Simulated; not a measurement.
Energy difference R1 + R2 → P1, each structure at its B3LYP-D3(BJ)/def2-TZVP stationary point, reached from a drawn start (curvature not checked).
R1: H2O (SMILES O), charge 0, multiplicity 1.
P1, Ge2H8O2 (SMILES [OH][GeH3].[OH][GeH3]) (charge 0, multiplicity 1):
```xyz
12

Ge    -1.790    -0.708     1.025
H     -2.549    -1.957     1.509
H     -1.870    -0.530    -0.490
H     -2.252     0.541     1.793
O     -0.024    -0.973     1.329
H      0.180    -1.191     2.244
Ge     1.519     0.835    -1.646
H      1.692     2.167    -2.389
H      0.451    -0.042    -2.335
H      2.854     0.062    -1.582
O      0.978     1.290    -0.006
H      0.812     0.507     0.547
```
R2: Ge2H6O (SMILES [GeH3][O][GeH3]), charge 0, multiplicity 1.

P less R. No zero-point or thermal terms; no spin–orbit coupling. One arrangement of each flexible species, with no search for the lowest. No counterpoise correction.

Frozen-core correlation throughout. In cc and def2 sets filled d and f shells under p-block atoms count as core.

Codes used: unnamed code (Gaussian orbitals). All values are computed, each at the level named.

Total energies in hartree:

| structure | PBE/def2-TZVPPD | PBE0/def2-TZVPPD | CCSD(T)/aug-cc-pVTZ |
|---|---|---|---|
| R1 | -76.383563 | -76.383289 | -76.342293 |
| P1 | -4308.552850 | -4308.667247 | -4306.135555 |
| R2 | -4232.163073 | -4232.278737 | -4229.787804 |

Q: Work out the reaction energy at each level in kJ/mol (1 hartree = 2625.49964 kJ/mol), and say how far PBE/def2-TZVPPD lies from CCSD(T)/aug-cc-pVTZ.

A: 
- PBE/def2-TZVPPD: (-4308.552850) − (-76.383563) − (-4232.163073) = -0.006214 hartree = -16.3 kJ/mol
- PBE0/def2-TZVPPD: (-4308.667247) − (-76.383289) − (-4232.278737) = -0.005221 hartree = -13.7 kJ/mol
- CCSD(T)/aug-cc-pVTZ: (-4306.135555) − (-76.342293) − (-4229.787804) = -0.005458 hartree = -14.3 kJ/mol
PBE/def2-TZVPPD less CCSD(T)/aug-cc-pVTZ: -2.0 kJ/mol. CCSD(T)/aug-cc-pVTZ is the level counted from, the highest shown, and no exact or measured value.

The program is an electronic-structure code.
